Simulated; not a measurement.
CNO, charge -1, singlet, geometry from GFN2-xTB (a state made from the parent by changing its charge) (a gas-phase anion, which may not be bound at this level). Base run: the program with HF/def2-SVP.

Input for the program:
Input:
```yaml
crystal:
  periodic: [false, false, false]
  atoms:
    - {symbol: N, position_ang: [-0.00000000, -0.00000000, -1.24096110]}
    - {symbol: C, position_ang: [-0.00000000, -0.00000000, -0.07274307]}
    - {symbol: O, position_ang: [0.00000000, 0.00000000, 1.14039827]}
basis:
  gaussian:
    orbitals: def2-SVP
hamiltonian:
  xc: hf
total_charge: -1
```

The bond that is stretched is that between atoms 1 and 2. A test that says stable can miss a lower solution.

Each row names what was changed in the base input (with any setting that the change needs).

| change | ΔE vs base (eV) | <S^2> | stability test says |
|---|---|---|---|
| base | 0.00 | 0.000 | minimum (restricted orbitals) |
| spin_polarized = on; lower_state_search = off | 0.00 | 0.000 | undecided (no full test) |
| spin_polarized = on; lower_state_search = standard | 0.00 | 0.000 | minimum |
| bond × 1.25 | 2.95 | 0.000 | minimum (restricted orbitals) |
| spin_polarized = on; lower_state_search = off; bond × 1.25 | 2.95 | 0.000 | undecided (no full test) |
| spin_polarized = on; lower_state_search = standard; bond × 1.25 | 2.89 | 0.367 | minimum |
| bond × 1.5 | 6.26 | 0.000 | minimum (restricted orbitals) |
| spin_polarized = on; lower_state_search = off; bond × 1.5 | 6.26 | 0.000 | undecided (no full test) |
| spin_polarized = on; lower_state_search = standard; bond × 1.5 | 5.72 | 0.853 | minimum |
| bond × 1.8 | 7.76 | 0.000 | minimum (restricted orbitals) |
| spin_polarized = on; lower_state_search = off; bond × 1.8 | 7.76 | 0.000 | undecided (no full test) |
| spin_polarized = on; lower_state_search = standard; bond × 1.8 | 6.75 | 1.684 | minimum |
| bond × 2.2 | 8.36 | 0.000 | minimum (restricted orbitals) |
| spin_polarized = on; lower_state_search = off; bond × 2.2 | 8.36 | 0.000 | undecided (no full test) |
| spin_polarized = on; lower_state_search = standard; bond × 2.2 | 6.72 | 1.956 | minimum |
| bond × 3.0 | 8.61 | 0.000 | minimum (restricted orbitals) |
| spin_polarized = on; lower_state_search = off; bond × 3.0 | 8.67 | 0.000 | undecided (no full test) |
| spin_polarized = on; lower_state_search = standard; bond × 3.0 | 6.69 | 1.005 | minimum |

A gas-phase anion may not be bound at this level; its values then depend on the basis.

Where a bond breaks into two radicals, a solution with restricted orbitals usually stops being the lowest and lies too high; an unrestricted one lies lower at the price of spin contamination, which <S^2> shows.
